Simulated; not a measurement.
## Which isomer of CH4OSZn gives these data?

These gas-phase data were calculated for one isomer of CH4OSZn at B3LYP-D3(BJ)/def2-SVP (harmonic, unscaled wavenumbers; equilibrium rotational constants with average atomic masses):

| Property | Result |
| --- | --- |
| rotational constants | 13.76, 1.833, 1.642 GHz |
| all wavenumbers above 1500 cm⁻¹ | 3838, 3145, 3142, 3044 |
| dipole moment | 1.85 D (PBE0/def2-TZVPD) |

Candidates:

(1) `C[S][Zn][OH]`, a singlet
(2) `O[CH2][Zn][SH]`, a singlet

Problem. Which candidate do the data belong to?

Solution. Candidate (1). No mode falls between 2500 and 2800 cm⁻¹, where the S–H stretch of (2) would stand.

The same quantities for all candidates:

```
     rotational constants (GHz)  wavenumbers above 1500 cm⁻¹  dipole (D)  E above the lowest, B3LYP-D3(BJ)/def2-SVP (kcal/mol)
(1)         13.76, 1.833, 1.642       3838, 3145, 3142, 3044        1.85                                                   0.0
(2)         23.51, 1.505, 1.433       3779, 2990, 2952, 2653        2.74                                                  18.8
```

Each candidate is one conformer. Programs: an electronic-structure code.

Cost: 7 timed runs behind this (inputs of 8 atoms) took 8.1 s to 2.4 min of wall time each (median 39 s), on 2 threads of Arm Neoverse V1. Launch command: `dft run input.yaml --threads 2 --pin off --max-ram 4350MiB --events-out events.jsonl --progress --plain --runs-dir runs`. The hosts were shared with other jobs. The program was a development build.
